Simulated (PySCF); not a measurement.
NMR data simulated for an unnamed compound:

1H NMR (300 MHz, computed): δ 7.66 (s, 1H), 5.88 (br s, 1H), 5.66 (br s, 1H), 4.02 (br s, 1H), 3.79 (br s, 1H), 2.09 (s, 3H), 2.04 (s, 3H).

13C{1H} NMR (computed): δ 159.2 (C), 158.1 (CH), 150.2 (C), 135.7 (CH2), 92.1 (CH2), 25.7 (CH3), 23.5 (CH3).

- structure optimised with GFN2-xTB
- PBE0/pcSseg-1 with gauge-including orbitals
- program: PySCF 2.14.0 with density-fitted response routines
- one conformer, no relativistic terms, fast rotation and ring inversion assumed for equivalent nuclei, no solvent

Scale: 1H (31.72 ppm), 13C (186.93 ppm) against TMS (reference shieldings calculated alike).

Which of these does the molecule contain: an aldehyde, a non-aromatic C=C double bond, a ketone, a Si–CH3 group?

Results:


- An aldehyde: no.
- A non-aromatic C=C double bond: yes.
- A ketone: no.
- A Si–CH3 group: no.

The data belong to `InChI=1S/C7H11N/c1-6(2)5-8-7(3)4/h5H,1,3H2,2,4H3/b8-5-`; they needn't prove each group on their own.

Carbon signals by region: 4 in the sp2 and nitrile region (100–160 ppm), 1 at 50–100 ppm, 2 below 50 ppm.

Shifts are as computed. Against solution values, carbons near 30 ppm lie about +3 ppm off and those near 130 ppm about +5 ppm. Of 1211 compounds with measured shifts, 218 miss one by over three times the rms of a fit or turn the order of signals round; such compounds aren't used in these exercises. Multiplicities follow the n + 1 count of equivalent neighbours, as no J values were calculated; m marks all less simple cases, F and P coupling included.

Cost: the PBE0/pcSseg-1 NMR shielding run behind this (19 atoms in its input) took 33 s (wall time) on one thread (processor not recorded).
